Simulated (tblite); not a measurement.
Species: C3H11ClGeSi.
Atom-mapped SMILES: `[CH3:1][Ge@H:2]([SiH3:3])[CH2:4][CH2:5][Cl:6]` (hydrogens: H7, H8, H9 on C1; H10 on Ge2; H11, H12, H13 on Si3; H14, H15 on C4; H16, H17 on C5)

Computed with GFN2-xTB (tblite), gas phase: L-BFGS steps from a force-field or distance-geometry start until the largest atomic force falls under 0.01 eV/Å.

At the end of the run (lengths in Å): Ge2–C4 2.008, Ge2–Si3 2.355, C1–Ge2 1.983, C5–H17 1.091, C4–H14 1.093, C1–H7 1.087, C1–H9 1.086, C1–Ge2–Si3 113.7°, C1–Ge2–C4 108.1°, Ge2–C4–C5 113.3°, Si3–Ge2–C4 109.9°, C1–Ge2–C4–C5 -39°, Ge2–C4–C5–Cl6 -52°, H10–Ge2–C4–C5 75°, H14–C4–Ge2–C1 82°.

**Question.** These geometries were met on the way; a selection of coordinates is given. Order them by energy above the end point, lowest first.
A. Ge2–C4 1.920, Ge2–Si3 2.318, C1–Ge2 1.942, C5–H17 1.127, C4–H14 1.125, C1–H7 1.118, C1–H9 1.115, C1–Ge2–Si3 106.6°, C1–Ge2–C4 113.9°, Ge2–C4–C5 114.5°, Si3–Ge2–C4 111.4°, C1–Ge2–C4–C5 -6°, Ge2–C4–C5–Cl6 -61°, H10–Ge2–C4–C5 114°, H14–C4–Ge2–C1 115°
B. Ge2–C4 2.011, Ge2–Si3 2.358, C1–Ge2 1.983, C5–H17 1.092, C4–H14 1.095, C1–H7 1.086, C1–H9 1.086, C1–Ge2–Si3 115.9°, C1–Ge2–C4 107.6°, Ge2–C4–C5 112.3°, Si3–Ge2–C4 106.5°, C1–Ge2–C4–C5 -23°, Ge2–C4–C5–Cl6 -63°, H10–Ge2–C4–C5 91°, H14–C4–Ge2–C1 97°
C. Ge2–C4 1.991, Ge2–Si3 2.313, C1–Ge2 1.967, C5–H17 1.073, C4–H14 1.090, C1–H7 1.081, C1–H9 1.078, C1–Ge2–Si3 107.9°, C1–Ge2–C4 112.4°, Ge2–C4–C5 115.9°, Si3–Ge2–C4 110.9°, C1–Ge2–C4–C5 -6°, Ge2–C4–C5–Cl6 -59°, H10–Ge2–C4–C5 113°, H14–C4–Ge2–C1 116°
D. Ge2–C4 2.012, Ge2–Si3 2.333, C1–Ge2 1.970, C5–H17 1.097, C4–H14 1.093, C1–H7 1.089, C1–H9 1.085, C1–Ge2–Si3 109.2°, C1–Ge2–C4 111.8°, Ge2–C4–C5 117.4°, Si3–Ge2–C4 110.8°, C1–Ge2–C4–C5 -4°, Ge2–C4–C5–Cl6 -57°, H10–Ge2–C4–C5 112°, H14–C4–Ge2–C1 117°
E. Ge2–C4 2.012, Ge2–Si3 2.349, C1–Ge2 1.986, C5–H17 1.091, C4–H14 1.095, C1–H7 1.090, C1–H9 1.089, C1–Ge2–Si3 113.1°, C1–Ge2–C4 111.0°, Ge2–C4–C5 112.8°, Si3–Ge2–C4 107.8°, C1–Ge2–C4–C5 -12°, Ge2–C4–C5–Cl6 -60°, H10–Ge2–C4–C5 102°, H14–C4–Ge2–C1 109°

**Answer.** B (0.044 eV), E (0.073 eV), D (0.123 eV), C (0.200 eV), A (0.410 eV).

```
step  E above end (eV)  rms distance from the end, all atoms (Å)  largest force (eV/Å)  rms shift of all bonds from the end (Å)
  50             0.044                                     0.230                 0.105                                    0.001
  37             0.073                                     0.399                 0.152                                    0.003
   6             0.123                                     0.540                 0.193                                    0.007
   2             0.200                                     0.545                 0.724                                    0.014
   0             0.410                                     0.548                 1.922                                    0.032
```

Rows stand in the order of the answer.

Timing: the GFN2-xTB geometry optimisation behind this (17 atoms in its input) took 1.4 s of wall time on one thread of Arm Neoverse N1, with a peak memory of 0.18 GiB. The host was shared with other jobs.
